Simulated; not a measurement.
The cluster Si₄C. Total charge 0; singlet. Geometry B3LYP-D4/def2-SVP.

```xyz
5

Si    0.600    0.769    1.037
Si    2.166    0.967   -0.644
Si    0.266   -0.283   -1.053
Si   -2.210   -1.198    0.146
C    -0.822   -0.256    0.515
```

B3LYP takes the VWN-RPA correlation. The restricted singlet is unstable towards broken spin symmetry in Hartree–Fock (as tested in another run); at HF/def2-TZVP, PBE-D4/def2-TZVP, r2SCAN-D4/def2-TZVP, B3LYP-D4/def2-TZVP and others this wasn't settled. Another isomer (singlet) lies 0.41 eV lower at PBE0-D4/def2-TZVP; other spin states weren't run for this one.

Problem. Estimate the orbital energies around the gap (eV) with HF/def2-TZVP, PBE-D4/def2-TZVP, r2SCAN-D4/def2-TZVP, B3LYP-D4/def2-TZVP, PBE0-D4/def2-TZVP.

Solution. 
```json
{"orbital": "HOMO−9", "HF/def2-TZVP": "-25.83", "PBE-D4/def2-TZVP": "-17.58", "r2SCAN-D4/def2-TZVP": "-18.54", "B3LYP-D4/def2-TZVP": "-19.29", "PBE0-D4/def2-TZVP": "-19.90"}
{"orbital": "HOMO−8", "HF/def2-TZVP": "-20.27", "PBE-D4/def2-TZVP": "-13.84", "r2SCAN-D4/def2-TZVP": "-14.47", "B3LYP-D4/def2-TZVP": "-15.24", "PBE0-D4/def2-TZVP": "-15.70"}
{"orbital": "HOMO−7", "HF/def2-TZVP": "-16.77", "PBE-D4/def2-TZVP": "-11.55", "r2SCAN-D4/def2-TZVP": "-12.01", "B3LYP-D4/def2-TZVP": "-12.72", "PBE0-D4/def2-TZVP": "-13.10"}
{"orbital": "HOMO−6", "HF/def2-TZVP": "-14.95", "PBE-D4/def2-TZVP": "-10.44", "r2SCAN-D4/def2-TZVP": "-10.81", "B3LYP-D4/def2-TZVP": "-11.47", "PBE0-D4/def2-TZVP": "-11.82"}
{"orbital": "HOMO−5", "HF/def2-TZVP": "-11.64", "PBE-D4/def2-TZVP": "-7.89", "r2SCAN-D4/def2-TZVP": "-8.16", "B3LYP-D4/def2-TZVP": "-8.76", "PBE0-D4/def2-TZVP": "-9.03"}
{"orbital": "HOMO−4", "HF/def2-TZVP": "-10.97", "PBE-D4/def2-TZVP": "-7.62", "r2SCAN-D4/def2-TZVP": "-7.95", "B3LYP-D4/def2-TZVP": "-8.34", "PBE0-D4/def2-TZVP": "-8.71"}
{"orbital": "HOMO−3", "HF/def2-TZVP": "-10.37", "PBE-D4/def2-TZVP": "-7.36", "r2SCAN-D4/def2-TZVP": "-7.63", "B3LYP-D4/def2-TZVP": "-8.06", "PBE0-D4/def2-TZVP": "-8.34"}
{"orbital": "HOMO−2", "HF/def2-TZVP": "-9.55", "PBE-D4/def2-TZVP": "-6.47", "r2SCAN-D4/def2-TZVP": "-6.69", "B3LYP-D4/def2-TZVP": "-7.22", "PBE0-D4/def2-TZVP": "-7.43"}
{"orbital": "HOMO−1", "HF/def2-TZVP": "-8.51", "PBE-D4/def2-TZVP": "-5.92", "r2SCAN-D4/def2-TZVP": "-6.12", "B3LYP-D4/def2-TZVP": "-6.55", "PBE0-D4/def2-TZVP": "-6.78"}
{"orbital": "HOMO", "HF/def2-TZVP": "-7.03", "PBE-D4/def2-TZVP": "-5.07", "r2SCAN-D4/def2-TZVP": "-5.25", "B3LYP-D4/def2-TZVP": "-5.51", "PBE0-D4/def2-TZVP": "-5.77"}
{"orbital": "LUMO", "HF/def2-TZVP": "-0.02", "PBE-D4/def2-TZVP": "-3.66", "r2SCAN-D4/def2-TZVP": "-3.63", "B3LYP-D4/def2-TZVP": "-3.06", "PBE0-D4/def2-TZVP": "-2.98"}
{"orbital": "LUMO+1", "HF/def2-TZVP": "0.36", "PBE-D4/def2-TZVP": "-3.22", "r2SCAN-D4/def2-TZVP": "-3.18", "B3LYP-D4/def2-TZVP": "-2.59", "PBE0-D4/def2-TZVP": "-2.51"}
{"orbital": "LUMO+2", "HF/def2-TZVP": "0.58", "PBE-D4/def2-TZVP": "-2.97", "r2SCAN-D4/def2-TZVP": "-2.88", "B3LYP-D4/def2-TZVP": "-2.36", "PBE0-D4/def2-TZVP": "-2.27"}
{"orbital": "LUMO+3", "HF/def2-TZVP": "0.98", "PBE-D4/def2-TZVP": "-2.69", "r2SCAN-D4/def2-TZVP": "-2.63", "B3LYP-D4/def2-TZVP": "-2.09", "PBE0-D4/def2-TZVP": "-2.00"}
{"orbital": "LUMO+4", "HF/def2-TZVP": "2.75", "PBE-D4/def2-TZVP": "-1.16", "r2SCAN-D4/def2-TZVP": "-0.95", "B3LYP-D4/def2-TZVP": "-0.46", "PBE0-D4/def2-TZVP": "-0.31"}
{"orbital": "LUMO+5", "HF/def2-TZVP": "2.91", "PBE-D4/def2-TZVP": "-0.52", "r2SCAN-D4/def2-TZVP": "-0.26", "B3LYP-D4/def2-TZVP": "0.13", "PBE0-D4/def2-TZVP": "0.24"}
```

Run times: 5 timed runs behind this (inputs of 5 atoms) took 1.4 to 3.6 s of wall time each (median 2.4 s), on 4 threads of Arm Neoverse V1. Of these: PBE-D4/def2-TZVP single point, 1.8 s; B3LYP-D4/def2-TZVP single point, 2.4 s; PBE0-D4/def2-TZVP single point, 2.8 s; r2SCAN-D4/def2-TZVP single point, 3.6 s. Launch command: `dft run in.yaml --threads 4 --pin off --events-out ev --progress --plain --max-ram 4787MiB`. Each time covers all that its run computed. The hosts were shared with other jobs. The program was a development build.
